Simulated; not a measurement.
Values are calculated unless marked as measured or tabulated.
Kinetic energies: the exact non-interacting value of the Kohn-Sham orbitals and orbital-free approximations, in hartree. Species: Sn4+ [Kr] 4d10; Rb [Kr] 5s1; Zr28+ [Ne] 3s2; Se+ [Ar] 3d10 4s2 4p3. Level of theory: non-relativistic Kohn-Sham, PBE, spin-polarised, spherical densities, point nucleus (a radial shooting solver on a logarithmic mesh with Libxc functionals). Every spin shell is full or empty, so the densities are truly spherical. Functionals are evaluated on that one density, not self-consistently.

functional         Sn4+       Rb    Zr28+      Se+
exact           6019.26  2938.12  2976.20  2399.41
Thomas-Fermi     5700.9   2767.4   2779.2   2255.1
von Weizsacker   2503.3   1349.3   1632.7   1134.7
TF + vW          8204.3   4116.7   4411.9   3389.8
TF + vW/9        5979.1   2917.3   2960.6   2381.2
LC94             6023.8   2939.6   2981.7   2399.5
APBEK            6027.0   2941.8   2984.6   2401.4
revAPBEK         6037.8   2948.0   2993.5   2406.8
Thakkar          5985.3   2924.1   2971.4   2387.6
LKT              7176.3   3571.4   3784.0   2934.1
DePristo-Kress   6014.1   2936.2   2978.6   2396.9
Ernzerhof        5996.0   2927.1   2977.2   2389.8

Run times: 4 timed runs behind this took 0.16 to 0.3 s of wall time each, on one thread (processor not recorded).
